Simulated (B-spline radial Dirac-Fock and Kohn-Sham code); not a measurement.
**Scattering functions of Se³¹⁺**

System: Se³¹⁺, configuration 1s2 2s1.

Model: relativistic Hartree-Fock (Dirac-Fock) wave functions, averaged over the configuration. Program: a radial B-spline solver. f₀ is the Fourier transform of the spherical electron density, S the Waller-Hartree incoherent function, and s = sin θ/λ.

```csv
s (Å⁻¹),f₀,S
0,3.000,0.000
0.04,2.999,0.001
0.05,2.999,0.002
0.06,2.999,0.002
0.08,2.998,0.004
0.1,2.997,0.006
0.12,2.995,0.009
0.14,2.994,0.012
0.17,2.991,0.018
0.21,2.986,0.027
0.26,2.979,0.042
0.31,2.970,0.059
0.38,2.955,0.088
0.47,2.932,0.132
0.57,2.902,0.189
0.7,2.855,0.274
0.85,2.791,0.384
1.03,2.705,0.523
1.26,2.584,0.701
1.54,2.429,0.901
1.88,2.242,1.104
2.29,2.037,1.291
2.79,1.830,1.465
```

f₀ starts at the number of electrons, 3. The sum of ⟨r²⟩ over the electrons is 0.04273 bohr².

Values without a named source are computed, but for edge energies of neutral atoms, which are taken from tables.
